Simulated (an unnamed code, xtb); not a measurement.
# Relative energy of two isomers of C5H4N2Se

Structure I: `N#Cc1cc[se]c1N`, a singlet. Structure II: `Cc1nc[se]c1C#N`, a singlet. Both are isolated molecules in the gas phase, relaxed with B3LYP/def2-SVP; the shapes shown needn't be the lowest conformers.

I (Å):

```
atom    x (Å)    y (Å)    z (Å)
   C  -1.4491  -0.9589  -1.3945
   C  -0.3525  -0.7789  -0.5052
   C  -0.3885   0.0211   0.6977
   C   0.7604   0.0445   1.4198
   C   0.8666  -1.4086  -0.7502
   N  -2.3130  -1.1456  -2.1525
   N   1.1897  -2.1735  -1.8306
  Se   2.1132  -0.9946   0.6064
   H  -1.2894   0.5589   0.9990
   H   0.9581   0.5640   2.3554
   H   0.4320  -2.4513  -2.4473
   H   1.9668  -2.8189  -1.7733
```

II (Å):

```xyz
12

C    -0.6908   -2.3343   -0.0429
C     0.1031   -1.2067   -0.6279
C     1.0788   -0.2082   -2.3783
C     0.5872   -0.1197    0.0836
C     0.4311    0.1340    1.4677
N     0.3900   -1.2230   -1.9702
N     0.3043    0.3450    2.6049
Se    1.5307    1.0537   -1.0533
H    -0.1682   -3.2897   -0.2107
H    -1.6670   -2.4094   -0.5483
H    -0.8563   -2.2032    1.0344
H     1.3926   -0.0646   -3.4161
```

Energies in hartree; the thermal terms are from GFN2-xTB frequencies at re-optimised GFN2-xTB minima (ideal gas, soft modes damped towards free rotors, one conformer each, 298.15 K, 1 atm) and include the zero-point energy:

```
                               I            II
E, CCSD(T)/def2-SVP  −2701.124297  −2701.131999
    E, MP2/def2-SVP  −2701.048451  −2701.055006
  E, MP2/def2-TZVPP  −2701.933825  −2701.936451
  zero-point energy      0.077594      0.077811
       H(298 K) − E      0.086538      0.086811
       G(298 K) − E      0.044413      0.043930
```

Correct the CCSD(T) difference for the basis set by the MP2 change, then work out ΔE, ΔE₀, ΔH and ΔG for I → II in kcal/mol (1 Eh = 627.51 kcal/mol) and the equilibrium ratio [II]/[I].

1. Differences II − I: CCSD(T) −0.007702, MP2 in the small set −0.006555, MP2 in the large set −0.002626 Eh.
2. ΔE = −0.007702 + (−0.002626 − (−0.006555)) = −0.003773 Eh = −2.37 kcal/mol.
3. ΔE₀ = ΔE + ΔZPE = −0.003773 + (+0.000217) Eh = −2.23 kcal/mol.
4. ΔH = ΔE + (+0.000273) Eh = −2.20 kcal/mol.
5. ΔG = ΔE + (−0.000483) Eh = −2.67 kcal/mol, so ΔS = (ΔH − ΔG)/T = +6.7 J/(mol K).
6. kT = 0.9442 mEh, so K = [II]/[I] = exp(−ΔG/kT) = exp(+4.51) ≈ 91.

Structure II is favoured at this temperature. An error of 1 kcal/mol in ΔG would change K by a factor of 5.4. HF/def2-SVP found them nearly level. Mirror images and further conformers aren't counted.

As drawn, II has 1 C–C, 2 C∷N, 2 C–H in place of 2 C∷C, 1 C–N, 2 N–H (∷ is an aromatic bond).

Other levels gave ΔE = −9.6 (GFN2-xTB); −8.9 (HF/STO-3G, GFN2-xTB geometries); −0.9 (r2SCAN-D4/def2-SVP, GFN2-xTB geometries); −2.1 (B3LYP/def2-SVP); +0.1 (HF/def2-SVP); −4.1 (MP2/def2-SVP); −4.8 (CCSD(T)/def2-SVP) kcal/mol. The correlated steps freeze 16 core orbitals; the filled d shell of Se is correlated, in a basis made for valence electrons. Programs: unnamed code, xtb 6.7.1.

Wall-clock times with 12 atoms in the input: unnamed code (10 runs), 0.3 to 89 s each. They ran on 4 threads of Arm Neoverse V1. The times give a sense of scale. The hosts were shared, so the times are rough. The unnamed code was a development build.
